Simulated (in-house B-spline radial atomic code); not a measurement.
Response and correlation along the 40-electron series, closed shell [Kr] (4d3/2)4; the second-order energy is extrapolated in partial waves. Computed with an all-electron radial atomic-structure program (B-spline basis): relativistic RPA and second-order many-body perturbation theory on Dirac-Hartree-Fock.

Closed in jj coupling only.

For ions that NIST doesn't list, the configuration is carried over from the isoelectronic series.

```tsv
ion	Z	dipole polarisability (bohr³)	quadrupole polarisability (bohr⁵)	ratio of RPA to uncoupled dipole	second order correlation energy (Eh)	C6 of two such ions (Eh bohr⁶)
Cn72+	112	0.0072501	0.00032029	0.90032	-2.9034	0.0010621
Fl74+	114	0.006639	0.00027431	0.90162	-2.9286	0.00093274
Mc75+	115	0.0063568	0.00025416	0.90225	-2.9421	0.00087517
Lv76+	116	0.0060889	0.00023569	0.90286	-2.9562	0.0008218
Ts77+	117	0.0058346	0.00021873	0.90345	-2.971	0.00077231
Og78+	118	0.0055931	0.00020314	0.90403	-2.9868	0.00072639
```

How fast does the dipole polarisability fall along the series?

From 0.00725 to 0.005593 bohr³; a fit of its logarithm against log Z from Z = 112 to 118 has slope -4.97.

Run times: 6 timed runs behind this took 3.9 to 22 s of wall time each (median 8.2 s), on one thread (processor not recorded).
